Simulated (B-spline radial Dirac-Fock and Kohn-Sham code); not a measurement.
**Form factor and incoherent scattering function of Am²³⁺**

System: the Am²³⁺ ion, configuration [Xe] 4f14 5d4.

Input of the calculation (task.json; shells as n, l, electrons):

```json
{"items": [{
  "Z": 95,
  "q": 23,
  "cfg": [[1, 0, 2], [2, 0, 2], [2, 1, 6], [3, 0, 2], [3, 1, 6], [3, 2, 10], [4, 0, 2], [4, 1, 6], [4, 2, 10], [4, 3, 14], [5, 0, 2], [5, 1, 6], [5, 2, 4]],
  "A": 243,
  "rrms": 5.9048,
  "do": ["scatter"],
  "s": [0.0, 0.05, 0.1, 0.15, 0.2, 0.25, 0.3, 0.35, 0.4, 0.45, 0.5, 0.6, 0.7, 0.8, 0.9, 1.0, 1.1, 1.2, 1.4, 1.6, 1.8, 2.0, 2.5, 3.0, 3.5, 4.0, 5.0, 6.0],
  "pz": [0, 0.1, 0.2, 0.3, 0.4, 0.5, 0.6, 0.8, 1.0, 1.2, 1.4, 1.6, 1.8, 2.0, 2.5, 3.0, 4.0, 5.0, 7.0, 10.0, 15.0, 20.0, 30.0, 40.0, 60.0, 100.0],
  "hv_scatter": [1000, 5000, 8047.8, 20000, 100000, 200000, 500000, 1000000]
}]}
```

Command: `python xray_run.py task.json out`

Method: Dirac-Fock densities. Computed with a B-spline atomic structure program. f₀ is the Fourier transform of the spherical electron density, S the Waller-Hartree incoherent function, and s = sin θ/λ.

| s (Å⁻¹) | f₀ | S |
| --- | --- | --- |
| 0 | 72.000 | 0.000 |
| 0.05 | 71.806 | 0.163 |
| 0.1 | 71.229 | 0.641 |
| 0.15 | 70.290 | 1.406 |
| 0.2 | 69.016 | 2.413 |
| 0.25 | 67.448 | 3.610 |
| 0.3 | 65.631 | 4.942 |
| 0.35 | 63.616 | 6.359 |
| 0.4 | 61.453 | 7.821 |
| 0.45 | 59.193 | 9.296 |
| 0.5 | 56.882 | 10.763 |
| 0.6 | 52.273 | 13.633 |
| 0.7 | 47.884 | 16.394 |
| 0.8 | 43.863 | 19.034 |
| 0.9 | 40.264 | 21.533 |
| 1 | 37.075 | 23.861 |
| 1.1 | 34.248 | 26.000 |
| 1.2 | 31.725 | 27.954 |
| 1.4 | 27.394 | 31.408 |
| 1.6 | 23.819 | 34.455 |
| 1.8 | 20.901 | 37.249 |
| 2 | 18.587 | 39.855 |
| 2.5 | 14.879 | 45.652 |
| 3 | 12.737 | 50.344 |
| 3.5 | 10.989 | 53.894 |
| 4 | 9.348 | 56.557 |
| 5 | 6.783 | 60.335 |
| 6 | 5.386 | 62.963 |

f₀ starts at the number of electrons, 72, and has fallen to half at s ≈ 1.04 Å⁻¹. The sum of ⟨r²⟩ over the electrons is 10.57 bohr².
